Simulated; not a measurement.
Species: Pu+. Configuration: [Rn] 5f4.5 7s1 7p1.5 (fractional occupations, a model configuration).

Calculated with a radial shooting solver on a logarithmic mesh with Libxc functionals: Dirac Kohn-Sham, PBEsol, spin-unpolarised, spherical densities, finite nucleus; open shells are shared between the two j in proportion to 2j + 1; Fermi nuclear charge, rms radius 5.8948 fm.

Energy parts (hartree):
| part | energy |
|---|---|
| total | -29661.9061 |
| kinetic | 36692.4362 |
| electron-nucleus | -76847.4269 |
| Hartree | 10983.2657 |
| exchange-correlation | -490.1811 |

Orbitals (lengths in bohr, moments of r in powers of bohr):
[
 {"orbital": "1s1/2", "occ.": "2", "eigenvalue (hartree)": "-4477.805", "<r^4>": "1.752e-07", "small-component weight": "1.34e-01"},
 {"orbital": "2s1/2", "occ.": "2", "eigenvalue (hartree)": "-843.7019", "<r^4>": "0.00002349", "small-component weight": "3.17e-02"},
 {"orbital": "2p1/2", "occ.": "2", "eigenvalue (hartree)": "-815.2374", "<r^4>": "0.00001331", "small-component weight": "3.19e-02"},
 {"orbital": "2p3/2", "occ.": "4", "eigenvalue (hartree)": "-658.7396", "<r^4>": "0.00002606", "small-component weight": "2.67e-02"},
 {"orbital": "3s1/2", "occ.": "2", "eigenvalue (hartree)": "-214.8907", "<r^4>": "0.0008345", "small-component weight": "1.09e-02"},
 {"orbital": "3p1/2", "occ.": "2", "eigenvalue (hartree)": "-201.6963", "<r^4>": "0.0007033", "small-component weight": "1.09e-02"},
 {"orbital": "3p3/2", "occ.": "4", "eigenvalue (hartree)": "-165.4376", "<r^4>": "0.001147", "small-component weight": "9.36e-03"},
 {"orbital": "3d3/2", "occ.": "4", "eigenvalue (hartree)": "-144.3000", "<r^4>": "0.0007214", "small-component weight": "9.25e-03"},
 {"orbital": "3d5/2", "occ.": "6", "eigenvalue (hartree)": "-137.0273", "<r^4>": "0.0008288", "small-component weight": "8.88e-03"},
 {"orbital": "4s1/2", "occ.": "2", "eigenvalue (hartree)": "-55.84724", "<r^4>": "0.01675", "small-component weight": "3.99e-03"},
 {"orbital": "4p1/2", "occ.": "2", "eigenvalue (hartree)": "-49.81840", "<r^4>": "0.01693", "small-component weight": "3.90e-03"},
 {"orbital": "4p3/2", "occ.": "4", "eigenvalue (hartree)": "-40.25824", "<r^4>": "0.02634", "small-component weight": "3.31e-03"},
 {"orbital": "4d3/2", "occ.": "4", "eigenvalue (hartree)": "-30.59815", "<r^4>": "0.02728", "small-component weight": "3.10e-03"},
 {"orbital": "4d5/2", "occ.": "6", "eigenvalue (hartree)": "-28.85097", "<r^4>": "0.03078", "small-component weight": "2.96e-03"},
 {"orbital": "4f5/2", "occ.": "6", "eigenvalue (hartree)": "-16.13865", "<r^4>": "0.03158", "small-component weight": "2.62e-03"},
 {"orbital": "4f7/2", "occ.": "8", "eigenvalue (hartree)": "-15.67470", "<r^4>": "0.03347", "small-component weight": "2.56e-03"},
 {"orbital": "5s1/2", "occ.": "2", "eigenvalue (hartree)": "-12.95242", "<r^4>": "0.2936", "small-component weight": "1.31e-03"},
 {"orbital": "5p1/2", "occ.": "2", "eigenvalue (hartree)": "-10.56219", "<r^4>": "0.3483", "small-component weight": "1.22e-03"},
 {"orbital": "5p3/2", "occ.": "4", "eigenvalue (hartree)": "-8.23075", "<r^4>": "0.5466", "small-component weight": "1.01e-03"},
 {"orbital": "5d3/2", "occ.": "4", "eigenvalue (hartree)": "-4.70816", "<r^4>": "0.9001", "small-component weight": "8.15e-04"},
 {"orbital": "5d5/2", "occ.": "6", "eigenvalue (hartree)": "-4.35961", "<r^4>": "1.029", "small-component weight": "7.70e-04"},
 {"orbital": "6s1/2", "occ.": "2", "eigenvalue (hartree)": "-2.34237", "<r^4>": "6.739", "small-component weight": "3.28e-04"},
 {"orbital": "6p1/2", "occ.": "2", "eigenvalue (hartree)": "-1.63001", "<r^4>": "10.56", "small-component weight": "2.66e-04"},
 {"orbital": "6p3/2", "occ.": "4", "eigenvalue (hartree)": "-1.23125", "<r^4>": "18.34", "small-component weight": "2.04e-04"},
 {"orbital": "5f5/2", "occ.": "1.92857", "eigenvalue (hartree)": "-0.65597", "<r^4>": "7.657", "small-component weight": "3.77e-04"},
 {"orbital": "5f7/2", "occ.": "2.57143", "eigenvalue (hartree)": "-0.61298", "<r^4>": "8.635", "small-component weight": "3.60e-04"},
 {"orbital": "7s1/2", "occ.": "1", "eigenvalue (hartree)": "-0.44284", "<r^4>": "250.3", "small-component weight": "5.53e-05"},
 {"orbital": "7p1/2", "occ.": "0.5", "eigenvalue (hartree)": "-0.29952", "<r^4>": "512.1", "small-component weight": "3.79e-05"},
 {"orbital": "7p3/2", "occ.": "1", "eigenvalue (hartree)": "-0.25135", "<r^4>": "804.8", "small-component weight": "3.08e-05"}
]

The highest occupied level is 7p3/2 at -6.840 eV. The density falls to 0.001 e/bohr^3 at r = 5.37 bohr.

Cost: the run behind this took 0.29 s on one thread (processor not recorded).
